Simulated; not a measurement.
Spin states of SiH3Cl, started from a rough parent molecule geometry. Each multiplicity (1, 3) was relaxed separately, from its own r2SCANh/def2-TZVP geometry; that of the singlet:

```xyz
5

Si    -0.1277    -0.0036    -0.0039
Cl     1.9227     0.0547     0.0589
H     -0.5399    -0.9950    -1.0183
H     -0.6263     1.3388    -0.3661
H     -0.6289    -0.3948     1.3293
```

Charge 0. Energies are electronic, without zero-point terms. Runs at multiplicity 5 are not shown (unconverged, doubtful or too high), so this orders the listed states alone. The multiplicity alone is fixed; the spatial state is the one that the search reached.

Results with frozen-core CCSD(T)/def2-TZVP (restricted for the singlet, unrestricted otherwise):

```csv
state,ΔE (kcal/mol),<S²> of the reference,point group,bonding,Hessian
singlet,0.0,0.00,C3v,"same bonds, tetrahedral",minimum
triplet,95.8,2.01,Cs,"complex of H2Si + ClH (closest contact Si···H 3.0 Å), Cl.[SiH2]",minimum of the loosely bound pieces
```

- singlet: distances Si1–Cl2 2.062 Å, Si1–H3 1.476 Å, Si1–H4 1.476 Å, Si1–H5 1.476 Å; angles at Si1 109, 109, 109, 110, 110, 110°.
- triplet: distances Si1–H3 1.483 Å, Si1–H4 1.483 Å; angles at Si1 119°.

triplet: Which piece holds the spin is not read from the run.
triplet: Distances between the pieces and their soft modes are only loosely converged.
